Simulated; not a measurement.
Gas-phase reaction R1 + R2 → P1 + P2, each structure at its B3LYP-D3(BJ)/def2-SVP stationary point, reached from a drawn start (curvature not checked).
R1, H11NO3Si4 (SMILES N[Si](O[SiH3])(O[SiH3])O[SiH3]) (charge 0, multiplicity 1):
```xyz
19

N      0.4950     2.4851     0.4924
Si     0.3523     0.8207     0.1647
O      1.7064     0.1160    -0.4690
Si     2.0191    -1.0718    -1.5955
O     -0.8268     0.5346    -0.9592
Si    -2.4855     0.5859    -1.0922
O     -0.0211     0.0918     1.5953
Si    -0.0558    -1.4092     2.3112
H      0.8229     2.7819     1.4053
H      0.7669     3.1366    -0.2357
H      1.1218    -2.2451    -1.3846
H      3.4341    -1.4994    -1.4267
H      1.8241    -0.5504    -2.9779
H     -3.0343     1.7730    -0.3762
H     -3.0821    -0.6524    -0.5152
H     -2.8313     0.6719    -2.5367
H      1.1096    -2.2265     1.8656
H     -1.3156    -2.1181     1.9478
H      0.0004    -1.2247     3.7863
```
P1, H10O4Si4 (SMILES O[Si](O[SiH3])(O[SiH3])O[SiH3]) (charge 0, multiplicity 1):
```xyz
18

O     -1.839     0.568    -1.321
Si    -0.669     0.047    -0.287
O     -0.480     1.027     1.021
Si     0.636     2.149     1.552
O      0.740     0.056    -1.125
Si     1.305    -0.016    -2.693
O     -1.051    -1.451     0.271
Si    -0.850    -2.316     1.685
H     -2.751     0.347    -1.105
H      1.907     1.472     1.932
H      0.914     3.155     0.488
H      0.059     2.828     2.742
H      2.752    -0.358    -2.633
H      0.578    -1.064    -3.463
H      1.133     1.303    -3.362
H      0.498    -2.058     2.267
H     -1.895    -1.929     2.674
H     -0.987    -3.760     1.358
```
R2: H2O (SMILES O), charge 0, multiplicity 1.
P2, NH3 (SMILES N) (charge 0, multiplicity 1):
| atom | x (Å) | y (Å) | z (Å) |
|---|---|---|---|
| N | 0.0000 | 0.0000 | 0.3063 |
| H | 0.0000 | 0.9375 | -0.1021 |
| H | 0.8119 | -0.4688 | -0.1021 |
| H | -0.8119 | -0.4688 | -0.1021 |

P less R. No zero-point or thermal terms. One arrangement of each flexible species, with no search for the lowest.

Cores are frozen in the correlated methods.

The values were computed with Gaussian orbitals. Each number belongs to the level named beside it.

Q: What is the computed reaction energy (SCS-MP2/cc-pV(T+d)Z)?

A: -12.4 kcal/mol

Q: Estimate the reaction energy that SCS-MP2/cc-pV(Q+d)Z returns for this input.

A: -11.8 kcal/mol

Q: Estimate the reaction energy that MP2/cc-pV(D+d)Z returns for this input.

A: -12.0 kcal/mol
